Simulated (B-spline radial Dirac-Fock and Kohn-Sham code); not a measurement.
Method: configuration-average Dirac-Fock orbitals. Computed with a radial B-spline solver.

Q: This computed X-ray form factor belongs to an atom or ion in its tabulated ground configuration. Which?

| sin θ/λ (Å⁻¹) | f₀ |
| --- | --- |
| 0.09 | 74.538 |
| 0.24 | 71.827 |
| 0.43 | 65.675 |
| 0.63 | 57.553 |
| 0.76 | 52.213 |
| 0.93 | 45.813 |
| 3.63 | 12.545 |
| 4.42 | 10.385 |
| 5.37 | 8.070 |

A: Hs³³⁺, with 75 electrons in [Xe] 4f14 5d7. f₀ tends to the number of electrons as s goes to zero, which the first rows give only roughly, and the rate of fall reflects the nuclear charge, 108.

Q: This computed X-ray form factor belongs to an atom or ion in its tabulated ground configuration. Which?

| sin θ/λ (Å⁻¹) | f₀ |
| --- | --- |
| 0.1 | 9.999 |
| 0.15 | 9.997 |
| 0.25 | 9.992 |
| 0.45 | 9.974 |
| 0.9 | 9.897 |
| 1.1 | 9.847 |
| 1.2 | 9.818 |
| 1.6 | 9.680 |
| 2.5 | 9.246 |

A: Mt⁹⁹⁺, with 10 electrons in [He] 2s2 2p6. f₀ tends to the number of electrons as s goes to zero, which the first rows give only roughly, and the rate of fall reflects the nuclear charge, 109.

Q: This computed X-ray form factor belongs to an atom or ion in its tabulated ground configuration. Which?

```csv
sin θ/λ (Å⁻¹),f₀
0.15,24.892
0.2,24.808
0.4,24.244
0.5,23.832
0.8,22.159
1.4,17.611
1.6,16.002
1.8,14.451
5,4.684
```

A: Ta⁴⁸⁺, with 25 electrons in [Ar] 3d7. f₀ tends to the number of electrons as s goes to zero, which the first rows give only roughly, and the rate of fall reflects the nuclear charge, 73.
